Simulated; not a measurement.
Reactions of AlClFH₃Si, SMILES `[F][Al]([SiH3])[Cl]`.

Computed with an electronic-structure code on PBE0-D4/def2-TZVP structures; ΔE is electronic, products minus reactants. CCSD(T)/CBS is the MP2 limit (def2-TZVPP, def2-QZVPP) plus CCSD(T) − MP2 in def2-TZVPP, frozen cores. This one scheme is used for every species. DFT in def2-TZVPP. Elements past krypton have def2 core potentials. For Ga, Se, Sn outer-core shells are correlated without core-valence functions, which leaves a few kJ/mol of doubt a bond. Scalar relativity is left out up to krypton. Each species was taken in one conformer, which may not be the lowest.

| reaction | CCSD(T)/CBS(def2) (kJ/mol) |
| --- | --- |
| `[F][Al]([SiH3])[Cl]` + H₂O → `[OH][Al]([F])[Cl]` + SiH₄ | -120 |
| `[F][Al]([SiH3])[Cl]` + H₂S → `[F][Al]([SH])[Cl]` + SiH₄ | -101 |
| `[F][Al]([SiH3])[Cl]` + `C=C` → `C=[CH][Al]([F])[SiH3]` + HCl | ? |
| `[F][Al]([SiH3])[Cl]` + `N=C=O` → `O=C=[N][Al]([F])[Cl]` + SiH₄ | -127 |
| `[F][Al]([SiH3])[Cl]` + `NB(O)CO` → `[OH][Al]([F])[SiH3]` + `NB(Cl)CO` | 38 |
| `[F][Al]([SiH3])[Cl]` + `CN[SiH](Cl)OC` → `C[NH][Al]([F])[Cl]` + `CO[SiH]([SiH3])Cl` | -4 |
| `[F][Al]([SiH3])[Cl]` + `[CH3][Ga]([CH3])[SeH]` → `[CH3][Al]([SiH3])[Cl]` + `[CH3][Ga]([F])[SeH]` | ? |
| `[F][Al]([SiH3])[Cl]` + `[SnH4]` → `[SiH3][Al]([Cl])[SnH3]` + H–F | 135 |

Task: Fill in the missing values. (Estimate.)

Result: Computed: `[F][Al]([SiH3])[Cl]` + `C=C` → `C=[CH][Al]([F])[SiH3]` + HCl: +157.3 kJ/mol; `[F][Al]([SiH3])[Cl]` + `[CH3][Ga]([CH3])[SeH]` → `[CH3][Al]([SiH3])[Cl]` + `[CH3][Ga]([F])[SeH]`: +86.0 kJ/mol.

Largest T1 diagnostic: 0.018, for `N=C=O`.

Wall times of runs on species here (2 to 14 atoms): PBE0-D4/def2-TZVPP single point (23 runs), 0.15 to 5.5 s each on 2 to 4 threads, plus one NVIDIA H100 GPU for one of the runs; PBE0-D4/def2-TZVP vibrational analysis (20 runs), 0.8 s to 3.7 min each on 2 to 4 threads, plus one NVIDIA H100 GPU for one of the runs. They ran on various AMD EPYC, Arm Neoverse and Intel Xeon processors (where recorded). Some hosts and some GPUs were shared, and the program was a development build.
